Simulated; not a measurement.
The numbers below are computed, except where a source is named.
Isoelectronic series with 18 electrons, each ion in its NIST ground configuration. Level of theory: scalar-relativistic Kohn-Sham, SCAN, spin-polarised, spherical densities, finite nucleus; meta-GGA in the generalised Kohn-Sham scheme; Fermi nuclear charge, rms radius of each element as measured or else 0.836 A^(1/3) + 0.57 fm (a radial shooting solver on a logarithmic mesh with Libxc functionals). Total energies (hartree) and orbital eigenvalues (Ry):

\begin{tabular}{lrrrr}
ion & configuration & E (hartree) & 3p & 3s \\ \hline
Ar & [Ar] & -529.48683 & -0.78773 & -1.86983 \\
V5+ & [Ar] & -943.41369 & -8.70865 & -10.80505 \\
Ni10+ & [Ar] & -1483.71511 & -22.51173 & -25.70800 \\
As15+ & [Ar] & -2152.12821 & -42.03830 & -46.46210 \\
Sr20+ & [Ar] & -2951.10589 & -67.29249 & -73.13519 \\
Tc25+ & [Ar] & -3883.69873 & -98.32069 & -105.8554 \\
Cd30+ & [Ar] & -4953.59282 & -135.1920 & -144.7946 \\
I35+ & [Ar] & -6165.18217 & -177.9929 & -190.1673 \\
Ce40+ & [Ar] & -7523.6476 & -226.8257 & -242.2349 \\
Eu45+ & [Ar] & -9035.0744 & -281.8082 & -301.3114 \\
Er50+ & [Ar] & -10706.6876 & -343.0741 & -367.7760 \\
Ta55+ & [Ar] & -12546.9884 & -410.7733 & -442.0838 \\
Pt60+ & [Ar] & -14566.0687 & -485.0731 & -524.7841 \\
Bi65+ & [Ar] & -16775.9237 & -566.1593 & -616.5422 \\
Ra70+ & [Ar] & -19190.7200 & -654.2373 & -718.1621 \\
Np75+ & [Ar] & -21828.8147 & -749.5325 & -830.6770 \\
\end{tabular}

Run times: 16 timed runs behind this took 0.09 to 0.12 s of wall time each (median 0.1 s), on one thread (processor not recorded).
